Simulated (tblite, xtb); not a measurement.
C₃F₅ (SMILES F[C](F)C(F)=C(F)F), doublet, at a GFN2-xTB geometry. Base run: GFN1-xTB (xtb).

xtb was given this input:
```
$ xtb mol.xyz --gfn 1 --uhf 1 --json

# file mol.xyz
8

F      2.31105681    -0.60630354     0.44802213
C      1.21661307    -0.19266073    -0.15737279
F      1.43520919     0.16637079    -1.40914534
C     -0.02232275    -0.14002458     0.44908467
F     -0.08594854    -0.53913187     1.72909540
C     -1.20234980     0.28213038    -0.12957288
F     -1.29668040     0.70258278    -1.37774912
F     -2.35826408     0.31018513     0.50168426
```

Programs used: tblite, xtb; a row that names a program was run with it.

The base run was repeated with changes; each row names its change, and settings that it needs were set with it.

```tsv
change	ΔE vs base (kJ/mol)	dipole (D)	SCF cycles
base	0.00	0.25	8
acc = 30	0.00	0.25	7
acc = 1000	0.00	0.25	5
etemp = 5000	-3.81	0.22	8
program = tblite; method = gfn1; option = (--etemp, 2000)	-0.01	-	-
etemp = 1000	0.00	0.25	8
alpb = cs2	-18.28	0.26	8
program = tblite; method = gfn1; option = --spin-polarized	-11.09	-	-
acc = 0.1	0.00	0.25	10
```

ALPB and GBSA are two models with their own fitted parameters for each solvent, which aren't always the measured dielectric constant.
